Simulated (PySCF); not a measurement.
The PySCF input:
```python
from pyscf import gto, scf, dft

mol = gto.M(
    atom='''
C    -2.35982969   -0.03023635    0.13916635
C    -0.97011987    0.00027248   -0.40685575
C     0.09692071   -0.53950406    0.56070054
C     1.45683769   -0.39082859   -0.09074227
O     1.77147372    0.95186914   -0.13961120
H    -2.76897938   -1.04563552    0.20110872
H    -3.03834302    0.48591634   -0.54588573
H    -2.40990028    0.39659707    1.13937189
H    -0.62619785    1.03693804   -0.58850743
H    -0.93117855   -0.49041316   -1.38693177
H     0.07997256    0.02408467    1.49361956
H    -0.12117966   -1.58875650    0.77466880
H     1.48827799   -0.85532211   -1.09316915
H     2.20739124   -0.94983897    0.50690880
H     2.60549408    1.13325596   -0.59790727
''',
    basis='sto-3g',
    charge=1,
    spin=1,
    verbose=4,
)

mf = dft.UKS(mol)
mf.xc = 'm06l'
mf.kernel()
```

**Question.** What does this run give for the <S^2>, nuclear repulsion energy, Mulliken (on the basis functions themselves) charges in atom order, total energy, number of basis functions?

**Answer.** 
```
Property                                                                                                                                                                                                       Value
------------------------------------------------------------------  ------------------------------------------------------------------------------------------------------------------------------------------------
<S^2>                                                                                                                                                                                                          0.752
nuclear repulsion energy                                                                                                                                                                                 189.9558 Eh
Mulliken (on the basis functions themselves) charges in atom order  C1 -0.23, C2 -0.12, C3 -0.14, C4 -0.03, O5 -0.08, H6 0.13, H7 0.14, H8 0.11, H9 0.12, H10 0.11, H11 0.13, H12 0.14, H13 0.17, H14 0.19, H15 0.36
total energy                                                                                                                                                                                            -230.3585 Eh
number of basis functions                                                                                                                                                                                         35
```

These values belong to the state on which the SCF converged, which isn't shown to be the lowest.
